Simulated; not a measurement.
Reactions of H4InNO (`[NH2][InH][OH]`).

Gas-phase electronic energies from the program, PBE0-D4/def2-TZVP geometries. CCSD(T)/CBS adds triple-zeta CCSD(T) − MP2 to the extrapolated MP2 energy (def2 sets, frozen cores). This one scheme is used for every species. Functionals use def2-TZVPP. Open shells (•) are unrestricted, without spin–orbit coupling. def2 core potentials past Kr. For In outer-core shells are correlated without core-valence functions, which leaves a few kJ/mol of doubt a bond. Each species was taken in one conformer, which may not be the lowest.

```csv
reaction,LDA (SPW92) (eV),PBE0-D4 (eV),HF/CBS(def2) (eV),RPA@PBE/def2-TZVPP (eV),CCSD(T)/CBS(def2) (eV)
`[NH2][InH][OH]` + `[OH]`• → `[NH2][In][OH]`• + H₂O,-2.79,-2.24,-1.39,-2.03,-2.24
`[NH2][InH][OH]` + `C[SiH3]` → `[OH][InH][CH2][SiH3]` + NH₃,0.19,0.16,0.32,0.16,0.17
`[NH2][InH][OH]` + `C#C` → `C#[C][InH][NH2]` + H₂O,0.02,-0.04,-0.05,-0.07,0.00
`[NH2][InH][OH]` + `CC` → `C[CH2][InH][OH]` + NH₃,0.39,0.39,0.55,0.39,0.42
`[NH2][InH][OH]` + `F[C](F)F`• → `[NH2][In][OH]`• + `FC(F)F`,-1.78,-1.69,-1.44,-1.76,-1.72
```

Largest T1 diagnostic: 0.021, for `[NH2][In][OH]`•.

Wall-clock times of runs on species here (2 to 11 atoms): PBE0-D4/def2-TZVPP single point (13 runs), 0.2 to 3.5 s each; PBE0-D4/def2-TZVP vibrational analysis (13 runs), 0.8 s to 2.7 min each. They ran on 2 to 4 threads of various AMD EPYC, Arm Neoverse and Intel Xeon processors (where recorded). Some hosts were shared with other jobs. The program was a development build.
